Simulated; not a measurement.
Question: The hassium ion Hs12+ is in [Hg] 5f14 6p(1/2: 2, 3/2: 0). Method: Dirac Kohn-Sham, PBE, spin-unpolarised, spherical densities, finite nucleus; Fermi nuclear charge, rms radius of each element as measured or else 0.836 A^(1/3) + 0.57 fm; computed with a radial shooting solver on a logarithmic mesh with Libxc functionals. Sub-shells are occupied by j as written (lower j first in brackets). One electron is removed from 5f5/2, 5f7/2, 6p1/2, 6s1/2 in turn, with full relaxation. Which removal costs least, and what does each cost?

Answer: 5f7/2 238.25 eV; 5f5/2 243.23 eV; 6p1/2 260.33 eV; 6s1/2 295.63 eV. The 5f7/2 electron leaves first.

Time and hardware: 5 timed runs behind this needed 0.2 s of wall time each, on one thread (processor not recorded).
